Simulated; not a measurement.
Reactions of CH2BCl2InO (`[Cl][In]([Cl])[CH]1BO1`).

Isolated molecules relaxed with PBE0-D4/def2-TZVP; ΔE leaves out vibrations. CCSD(T)/CBS adds triple-zeta CCSD(T) − MP2 to the extrapolated MP2 energy (def2 sets, frozen cores). This one scheme is used for every species, atoms too. Functionals use def2-TZVPP. B3LYP here is the variant with VWN-RPA as its local correlation; programs differ in this. Open shells (•) are unrestricted, without spin–orbit coupling. Spin–orbit coupling would lower the free atoms: a little for B, C, Cl, O; strongly for In. Elements past krypton have def2 core potentials. For Br, Ga, In, Se outer-core shells are correlated without core-valence functions, so the limit isn't a true one: a few kJ/mol of doubt a bond, and 10 to 20 or more in all where bonds break to atoms. Scalar relativity is left out up to krypton. One conformer a species, not always the lowest.

```csv
reaction,CCSD(T)/CBS(def2) (kJ/mol)
`[Cl][In]([Cl])[CH]1BO1` → B• + C• + 2 Cl• + 2 H• + In• + O•,?
`[Cl][In]([Cl])[CH]1BO1` + HCl → `[Cl][In]([Cl])[Cl]` + `B1CO1`,?
`[Cl][In]([Cl])[CH]1BO1` + `C[N](C)[GaH2]` → `C[N](C)[In]([Cl])[Cl]` + `[GaH2][CH]1BO1`,37
`[Cl][In]([Cl])[CH]1BO1` + H–F → `[F][In]([Cl])[Cl]` + `B1CO1`,?
`[Cl][In]([Cl])[CH]1BO1` + `[GaH2][SeH]` → `[Cl][In]([Cl])[SeH]` + `[GaH2][CH]1BO1`,-2
`[Cl][In]([Cl])[CH]1BO1` + H₂S → `[SH][In]([Cl])[Cl]` + `B1CO1`,-99
`[Cl][In]([Cl])[CH]1BO1` + CH₃NH₂ → `C[NH][In]([Cl])[Cl]` + `B1CO1`,-24
`[Cl][In]([Cl])[CH]1BO1` + `CC(C)N` → `CC(C)[NH][In]([Cl])[Cl]` + `B1CO1`,-30
`[Cl][In]([Cl])[CH]1BO1` + HBr → `BrC1BO1` + `[Cl][InH][Cl]`,37
`[Cl][In]([Cl])[CH]1BO1` + H₂Se → `[SeH]C1BO1` + `[Cl][InH][Cl]`,23
```

Task: Fill in the missing values. (An estimate is asked.)

Result: The calculation gave: `[Cl][In]([Cl])[CH]1BO1` → B• + C• + 2 Cl• + 2 H• + In• + O•: +2801.7 kJ/mol; `[Cl][In]([Cl])[CH]1BO1` + HCl → `[Cl][In]([Cl])[Cl]` + `B1CO1`: -113.7 kJ/mol; `[Cl][In]([Cl])[CH]1BO1` + H–F → `[F][In]([Cl])[Cl]` + `B1CO1`: -50.4 kJ/mol.

Largest T1 diagnostic: 0.016, for `B1CO1`.

Wall times of runs on species here (2 to 15 atoms): PBE0-D4/def2-TZVPP single point (22 runs), 0.15 to 11 s each on 2 to 4 threads, plus one NVIDIA H100 GPU for 2 of the runs; PBE0-D4/def2-TZVP vibrational analysis (22 runs), 1.2 s to 3.3 min each on 2 to 4 threads, plus one NVIDIA H100 GPU for 2 of the runs. They ran on various AMD EPYC, Arm Neoverse and Intel Xeon processors (where recorded). Some hosts and some GPUs were shared, so the times are rough. The program was a development build.
